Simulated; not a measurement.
All-electron atom: the krypton ion Kr3+ in [Ar] 3d10 4s2 4p3 (the NIST ground configuration).

Calculated with a radial shooting solver on a logarithmic mesh with Libxc functionals: scalar-relativistic Kohn-Sham, PBEsol, spin-polarised, spherical densities, finite nucleus; open shells are filled with parallel spins first; Fermi nuclear charge, rms radius 4.1884 fm.

Energy parts (eV):
| part | energy |
|---|---|
| total | -75803.851 |
| kinetic | 77534.132 |
| electron-nucleus | -181590.902 |
| Hartree | 30798.090 |
| exchange-correlation | -2545.171 |

Orbitals (lengths in bohr, moments of r in powers of bohr):
| orbital | occ. | eigenvalue (eV) | <1/r> | <r^2> |
|---|---|---|---|---|
| 1s up | 1 | -14189.24 | 36.74 | 0.002321 |
| 1s down | 1 | -14188.95 | 36.74 | 0.002321 |
| 2s up | 1 | -1903.846 | 8.159 | 0.03975 |
| 2s down | 1 | -1903.674 | 8.159 | 0.03975 |
| 2p up | 3 | -1688.589 | 7.982 | 0.03139 |
| 2p down | 3 | -1688.312 | 7.982 | 0.03139 |
| 3s up | 1 | -303.8950 | 2.700 | 0.3236 |
| 3s down | 1 | -303.5306 | 2.700 | 0.3231 |
| 3p up | 3 | -235.3451 | 2.548 | 0.3420 |
| 3p down | 3 | -234.9282 | 2.549 | 0.3410 |
| 3d up | 5 | -121.7683 | 2.274 | 0.3791 |
| 3d down | 5 | -121.2438 | 2.280 | 0.3744 |
| 4s up | 1 | -60.5020 | 0.9101 | 2.420 |
| 4s down | 1 | -56.8582 | 0.9163 | 2.422 |
| 4p up | 3 | -44.7069 | 0.7954 | 3.106 |
| 4p down | 0 | -41.0430 | 0.7921 | 3.182 |

The highest occupied level is 4p up at -44.707 eV. Summed over all electrons, <r^2> = 20.90 bohr^2, which gives a Langevin (diamagnetic) susceptibility term of -16.5 x 10^-6 cm^3/mol. For comparison, the ionisation energy in NIST's Atomic Spectra Database is 50.9 eV (measured). In exact Kohn-Sham theory the highest level is minus the ionisation energy, but local and semilocal functionals leave it too shallow, through self-interaction and a potential that decays too fast; potentials with the right tail come closer. The density falls to 0.001 e/bohr^3 at r = 3.24 bohr. Spin moment in Bohr magnetons: 3.

Run time: the run behind this took 0.15 s (wall time) on one thread (processor not recorded).
